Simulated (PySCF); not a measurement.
Compound: C3H10GaNO2Si2.
Numbering: `[SiH3:1][N:2]([SiH3:3])[Ga@@H-:4]1[O:5][CH:6]=[CH:7][CH:8]=[O+:9]1` (hydrogens: H10, H11, H12 on Si1; H13, H14, H15 on Si3; H16 on Ga4; H17 on C6; H18 on C7; H19 on C8)
Bond orders are those of one Lewis drawing.

Method: PBE0-D3(BJ)/def2-SVP geometry optimisation, gas phase in PySCF 2.14.0; density fitting, grid level 1; the optimiser is geomeTRIC in internal coordinates, started from a GFN2-xTB structure with every atom displaced at random (about 0.01 Å).

Step 0: E = -76952.3139 eV
```
atom  x, y, z in Å  |  force x, y, z in eV/Å
Si1    -2.7914   -1.4438   -0.0548   -0.137   1.181  -0.001
N2     -1.3832   -0.4411   -0.0808    1.161  -0.084   0.283
Si3    -1.4490    1.2446   -0.4983    0.142  -0.766   0.228
Ga4     0.2325   -1.1638    0.6022   -0.753   0.285  -0.254
O5      1.0555    0.0578    1.8381    0.178   0.791   0.322
C6      1.9946    0.8781    1.5924   -0.156  -0.397   0.159
C7      2.7753    0.9050    0.4388   -0.459  -0.110   0.086
C8      2.5622    0.0212   -0.6083   -0.985  -0.785   0.636
O9      1.6793   -0.9018   -0.6129    0.680   0.517  -0.782
H10    -3.7936   -0.8602    0.8931   -0.187  -0.176   0.035
H11    -3.3830   -1.4297   -1.4056   -0.336  -0.217  -0.350
H12    -2.4018   -2.7693    0.3662    0.113  -0.959   0.238
H13    -2.3802    1.4298   -1.6234   -0.273   0.228  -0.347
H14    -0.0864    1.6819   -0.8672    0.310   0.217  -0.160
H15    -1.8788    2.0354    0.6646   -0.217   0.482   0.281
H16     0.2548   -2.5691    1.1556    0.024  -0.671   0.260
H17     2.2275    1.6169    2.3809   -0.121  -0.073   0.060
H18     3.5371    1.6488    0.3517    0.606   0.561  -0.074
H19     3.1888    0.0883   -1.4885    0.411  -0.025  -0.620
```

Step 1: E = -76952.4833 eV
```
atom  x, y, z in Å  |  force x, y, z in eV/Å
Si1    -2.7728   -1.3982   -0.0564   -0.092  -0.335   0.047
N2     -1.2995   -0.4643   -0.0357   -0.275   0.040  -0.029
Si3    -1.3321    1.2241   -0.4564    0.032   0.245  -0.065
Ga4     0.2337   -1.2569    0.6402    0.548   0.091   0.043
O5      1.0003    0.0873    1.8747   -0.241  -0.334  -0.246
C6      1.9302    0.8946    1.5875    0.097   0.098   0.125
C7      2.6818    0.9307    0.4144    0.051   0.114   0.029
C8      2.4943    0.0293   -0.6349    0.465   0.107  -0.396
O9      1.6664   -0.9162   -0.7069   -0.648  -0.274   0.472
H10    -3.8231   -0.8863    0.8852    0.064   0.067  -0.007
H11    -3.4089   -1.4529   -1.4126    0.072   0.059  -0.002
H12    -2.4435   -2.8068    0.3631   -0.029   0.163  -0.058
H13    -2.2627    1.4759   -1.6057    0.018  -0.080   0.025
H14     0.0376    1.6861   -0.8525   -0.042  -0.052   0.014
H15    -1.7867    2.1179    0.6615    0.015  -0.078  -0.002
H16     0.2806   -2.7062    1.2197    0.084   0.210  -0.091
H17     2.1590    1.6416    2.3697    0.012  -0.002  -0.014
H18     3.4523    1.6984    0.3128   -0.064  -0.081  -0.003
H19     3.1533    0.1312   -1.5239   -0.066   0.042   0.159
```

Step 2: E = -76952.5123 eV
```
atom  x, y, z in Å  |  force x, y, z in eV/Å
Si1    -2.7782   -1.4023   -0.0625    0.003  -0.079  -0.007
N2     -1.3112   -0.4580   -0.0286   -0.029  -0.053   0.064
Si3    -1.3698    1.2293   -0.4564    0.017   0.030  -0.008
Ga4     0.2446   -1.2335    0.6498    0.156   0.196  -0.107
O5      1.0084    0.0946    1.8721   -0.108  -0.067  -0.062
C6      1.9516    0.8926    1.5939    0.007  -0.108  -0.079
C7      2.7026    0.9122    0.4179    0.178   0.176  -0.058
C8      2.5133    0.0184   -0.6407   -0.088  -0.037   0.181
O9      1.6572   -0.9105   -0.6880   -0.171  -0.048   0.065
H10    -3.8250   -0.8752    0.8721    0.001   0.019   0.001
H11    -3.3868   -1.4323   -1.4301    0.005   0.014  -0.010
H12    -2.4558   -2.8054    0.3476   -0.004   0.019  -0.008
H13    -2.3069    1.4408   -1.6052   -0.001  -0.014  -0.006
H14    -0.0092    1.7053   -0.8547    0.020  -0.005   0.000
H15    -1.8408    2.1067    0.6639    0.005  -0.006   0.004
H16     0.3194   -2.6690    1.2226    0.040  -0.008  -0.001
H17     2.1914    1.6360    2.3758   -0.004  -0.018  -0.016
H18     3.4838    1.6653    0.3190    0.017   0.017   0.007
H19     3.1718    0.1141   -1.5248   -0.045  -0.028   0.039
```

Task: Estimate the geometry and energy of step 3. (The exact step hangs on the optimiser's Hessian estimate; all steps are aligned on step 2, rigid shifts and turns removed.)

Result: E = -76952.5038 eV, largest force 0.745 eV/Å
```
atom  x, y, z in Å  |  force x, y, z in eV/Å
Si1    -2.7872   -1.4157   -0.0707    0.055   0.172  -0.055
N2     -1.3312   -0.4544   -0.0180    0.088  -0.096   0.111
Si3    -1.3933    1.2328   -0.4498   -0.014  -0.134   0.023
Ga4     0.2409   -1.2094    0.6575   -0.190   0.086  -0.118
O5      1.0120    0.1079    1.8547    0.173   0.157  -0.150
C6      1.9734    0.8877    1.5767    0.095   0.274   0.342
C7      2.7488    0.9255    0.4156   -0.539  -0.515   0.028
C8      2.5068    0.0151   -0.6194    0.132  -0.013  -0.210
O9      1.6281   -0.8970   -0.6648    0.203   0.271   0.033
H10    -3.8381   -0.8837    0.8559   -0.039  -0.028   0.002
H11    -3.3693   -1.4231   -1.4494   -0.042  -0.026  -0.008
H12    -2.4650   -2.8147    0.3284    0.018  -0.086   0.029
H13    -2.3261    1.4223   -1.6042   -0.008   0.041  -0.023
H14    -0.0307    1.7059   -0.8408    0.036   0.026  -0.006
H15    -1.8737    2.1015    0.6709   -0.003   0.044   0.002
H16     0.3486   -2.6361    1.2254   -0.006  -0.148   0.067
H17     2.2157    1.6197    2.3670   -0.006   0.021   0.048
H18     3.5462    1.6600    0.3167   -0.008  -0.005   0.008
H19     3.1544    0.0848   -1.5081    0.055  -0.043  -0.124
```

The energy changes by +0.0085 eV. The first-order estimate −F·Δx gives -0.0325 eV and the mean of the old and new forces, exact on a quadratic surface, +0.0085 eV. The step makes an angle of 65° with the force vector and moves no atom by more than 0.063 Å. The energy falls at the start of this step and ends higher, so the step passed the lowest point of its straight line.

The cost below is that of the whole optimisation. Time: 5.5 min; peak memory 1.1 GiB. Hardware: one thread, Arm Neoverse V1 (aarch64), on a shared host.
